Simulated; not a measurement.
All-electron atom: Cm3+ in [Rn] 5f7.

All-electron calculation, scalar-relativistic Kohn-Sham, PBE, spin-unpolarised, spherical densities, point nucleus. Program: a radial shooting solver on a logarithmic mesh with Libxc functionals.

Energy parts (hartree):
part                       energy
total                 -31224.2353
kinetic                37514.3487
electron-nucleus      -79678.0884
Hartree                11448.8830
exchange-correlation    -509.3787

Orbitals (lengths in bohr, moments of r in powers of bohr; r(max) is where P^2 peaks):
orbital  occ.  eigenvalue (hartree)      <r>    r(max)
1s          2             -4741.032  0.01277  0.007486
2s          2             -901.9814  0.05363   0.04511
2p          6             -736.7718  0.05065   0.03909
3s          2             -231.6008   0.1385    0.1281
3p          6             -186.2490   0.1439    0.1321
3d         10             -149.7146   0.1312    0.1082
4s          2             -61.23663   0.2986    0.2846
4p          6             -46.46331   0.3237    0.3065
4d         10             -32.56792   0.3351    0.3092
4f         14             -18.16482   0.3275    0.2663
5s          2             -14.63697   0.6128    0.5847
5p          6              -9.97637   0.6924    0.6523
5d         10              -5.33038   0.8045    0.7312
5f          7              -1.12826    1.199    0.9164
6s          2              -2.94371    1.339     1.231
6p          6              -1.82476    1.651     1.478

The highest occupied level is 5f at -30.702 eV. Summed over all electrons, <r^2> = 50.28 bohr^2, which gives a Langevin (diamagnetic) susceptibility term of -39.8 x 10^-6 cm^3/mol.

Timing: the run behind this took 0.2 s of wall time on one thread (processor not recorded).
